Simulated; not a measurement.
The gradient vanishes at this geometry of GeCl3(OH).

```xyz
6

Ge     0.0000     0.1964    -0.2595
Cl     1.7207     0.3827    -1.4777
Cl     0.0000     1.7129     1.2340
Cl    -1.7207     0.3827    -1.4777
O      0.0000    -1.3720     0.5106
H      0.0000    -1.3028     1.4702
```
Charge 0, spin multiplicity 1.

**Question.** Minimum or saddle, according to PBE0/def2-TZVP, restricted as run?

**Answer.** First-order saddle, 101i cm⁻¹. Vibrational wavenumbers (cm⁻¹): 101i, 137, 146, 174, 209, 219, 412, 456, 464, 752, 933, 3876. The lowest imaginary mode moves mainly H6. Stepping along it and relaxing lowers the energy by 0.18 kcal/mol: the bonds are kept, in a shape that is tetrahedral (that point against this one: another conformation, Cl–Ge–O–H torsions 60/180° against 0/120°), and the point group is then Cs (minimum).
